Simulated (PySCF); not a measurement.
These compounds are isomers of formula C$_{6}$H$_{11}$NSi$_{2}$.

A. `CC#CC#CCN([SiH3])[SiH3]`
B. `c1cccc([SiH2]N[SiH3])c1`
C. `N1(C2[SiH2]C[SiH2]2)C=CC=C1`

Spectrum 1. $^{13}$C{$^{1}$H} NMR (computed): δ 139.9 (C), 139.9 (CH), 136.2 (CH), 133.4 (CH).

Spectrum 2. $^{13}$C{$^{1}$H} NMR (computed): δ 82.9 (C), 79.2 (C), 78.2 (C), 72.1 (C), 43.6 (CH2), 5.6 (CH3).

Spectrum 3. $^{13}$C{$^{1}$H} NMR (computed): δ 122.3 (CH), 114.0 (CH), 43.3 (CH), -9.8 (CH2).

[PySCF: GIAO PBE0/pcSseg-1 shieldings; geometry: GFN2-xTB; non-relativistic Hamiltonian; no solvent model; one averaged value for each set of equivalent atoms; one conformer]

δ = σ(ref) − σ, references computed at the same level: $^{13}$C against TMS. Shifts are as computed. Against solution values, carbons near 30 ppm lie about +3 ppm off and those near 130 ppm about +5 ppm. Of 1211 compounds with measured shifts, 218 miss one by over three times the rms of a fit or turn the order of signals round; such compounds aren't used in these exercises.

Question: Which spectrum belongs to which compound?

Answer: 1–B, 2–A, 3–C.

- Spectrum 1 (B): 4 $^{13}$C signals; δC 139.9 is an aromatic CH; δC 136.2 is an aromatic CH.
- Spectrum 2 (A): 6 $^{13}$C signals; δC 82.9 is an alkyne carbon; δC 79.2 is an alkyne carbon.
- Spectrum 3 (C): 4 $^{13}$C signals; δC 43.3 is an sp3 CH bonded to N and 2 Si; δC -9.8 is an sp3 CH2 bonded to 2 Si.

Timing: 3 timed runs behind this (PBE0/pcSseg-1 NMR shielding; inputs of 20 atoms) took 48 s to 3.8 min of wall time each, on one thread of Arm Neoverse V2 or Intel Xeon at 2.5 GHz (where recorded). Some hosts were shared, so the times are rough.
